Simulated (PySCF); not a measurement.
C4H9, SMILES CC([CH2])C, multiplicity 2.

Geometry optimised at B3LYP-D3(BJ)/def2-SVP. The geometry has at least one imaginary mode, so it is a saddle point at that level. The isomer is the one that the SMILES or the coordinates give; other isomers of the formula were not compared.

Level of theory: PBE/def2-TZVP run with PySCF.

Gas-phase values at a fixed geometry.

The total energy is -157.60438 hartree and the point group is Cs. The α spin, highest occupied and lowest empty level is -4.59 and 0.47 eV, the β spin, highest occupied and lowest empty level is -7.72 and -2.40 eV and the dipole moment is 0.30 D. The quadrupole, principal values (traceless, Buckingham form, about the centre of nuclear charge) comes out as -1.51, -0.11, 1.62 D·Å, the mean static polarisability comes out as 52.6 bohr³ (7.79 Å³) and the polarisability, principal values comes out as 47.7, 53.3, 56.8 bohr³. The ⟨S²⟩ comes out as 0.754 (pure state 0.75).
